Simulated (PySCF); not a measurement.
Atom-mapped SMILES (the numbers label the heavy atoms): `[CH3:1][BH:2][CH2:3][B:4]([F:5])[F:6]`. Each H is labelled by its parent atom.

Geometry: PBE0-D3(BJ)/def2-SVP; GIAO shifts from PySCF 2.14, gas phase, non-relativistic, averaged over equivalent atoms.

At PBE0/cc-pVDZ (114 basis functions, 9.1 s wall time on 1 thread of an Arm Neoverse V1, shared host):
```json
{"atoms": "C3", "δ (ppm)": "28.9"}
{"atoms": "C1", "δ (ppm)": "17.1"}
{"atoms": "B2", "δ (ppm)": "82.1"}
{"atoms": "B4", "δ (ppm)": "25.0"}
{"atoms": "F5/F6", "δ (ppm)": "-46.6"}
{"atoms": "H(B2)", "δ (ppm)": "7.66"}
{"atoms": "H(C3)", "δ (ppm)": "1.95"}
{"atoms": "H(C1)", "δ (ppm)": "1.10"}
```

δ = σ(ref) − σ, references computed at the same level: ¹³C (σ = 196.75 ppm), ¹H (σ = 31.29 ppm) vs TMS; BF3·OEt2 for ¹¹B (σ = 113.82 ppm); ¹⁹F (σ = 200.93 ppm) vs CFCl3.

Task: What do these become at HF/pcSseg-2?

Result: 
```csv
atoms,δ at HF/pcSseg-2,change
C3,22.7,-6.2
C1,14.6,-2.5
B2,82.7,+0.6
B4,28.4,+3.4
F5/F6,-43.3,+3.3
H(B2),7.00,-0.66
H(C3),1.69,-0.26
H(C1),1.02,-0.08
```

Chemical shifts δ = σref − σ; ¹³C (191.47 ppm) and ¹H (31.68 ppm) vs TMS; ¹¹B (114.51 ppm) against BF3·OEt2; ¹⁹F (245.28 ppm) vs CFCl3, all at this level.

The largest change is at C3 (sp3 CH2 bonded to 2 B). Cost: 300 basis functions, 23 s wall time on 1 thread of an Arm Neoverse V1, shared host.

A carbon bonded to boron is broadened by the quadrupolar boron nucleus and is often missing from a measured spectrum. Unscaled 19F shifts against computed CFCl3 carry errors that often reach 10 to 50 ppm.
